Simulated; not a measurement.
All-electron atom: the einsteinium ion Es2+ in [Rn] 5f11. Calculated with a radial shooting solver on a logarithmic mesh with Libxc functionals: Dirac Kohn-Sham, Slater X-alpha with alpha = 0.881, spin-unpolarised, spherical densities, point nucleus; open shells fill j = l - 1/2 first.

Radial electron density D(r) = 4 pi r^2 rho(r):

```
   r/bohr * D(r) (the largest magnitude, 195, reaches the edge; | marks zero)
0.0006823 |     *
0.0007879 |      *
0.0009173 |        *
 0.001059 |          *
 0.001223 |            *
 0.001424 |              *
 0.001645 |                *
   0.0019 |                   *
 0.002211 |                      *
 0.002554 |                          *
 0.002973 |                             *
 0.003434 |                                 *
 0.003966 |                                    *
 0.004617 |                                       *
 0.005332 |                                          *
 0.006158 |                                           *
 0.007168 |                                            *
 0.008279 |                                            *
 0.009638 |                                           *
  0.01113 |                                          *
  0.01285 |                                        *
  0.01496 |                                       *
  0.01728 |                                      *
  0.02012 |                                        *
  0.02324 |                                           *
  0.02683 |                                                *
  0.03124 |                                                    *
  0.03608 |                                                      *
  0.04167 |                                                     *
  0.04851 |                                                  *
  0.05602 |                                              *
  0.06521 |                                            *
  0.07531 |                                             *
  0.08698 |                                                  *
   0.1013 |                                                     *
   0.1169 |                                                    *
   0.1351 |                                              *
   0.1572 |                                      *
   0.1816 |                                  *
   0.2114 |                                    *
   0.2441 |                                       *
   0.2819 |                                       *
   0.3282 |                               *
   0.3791 |                      *
   0.4413 |                *
   0.5096 |              *
   0.5886 |             *
   0.6852 |            *
   0.7913 |          *
   0.9139 |        *
    1.064 |     *
    1.229 |    *
     1.43 |   *
    1.652 | *
    1.908 | *
    2.221 |*
    2.565 *
    2.962 *
    3.448 *
    3.983 *
    4.636 *
    5.354 *
```

D(r) has 4 maxima, at r = 0.00758, 0.0375, 0.106, 0.256 bohr, and minima at 0.0162, 0.0663, 0.186 bohr, inside which lie 2.12, 10.81, 30.34 electrons.

Cost: the calculation behind this took 0.17 s (wall time) on one thread (processor not recorded).
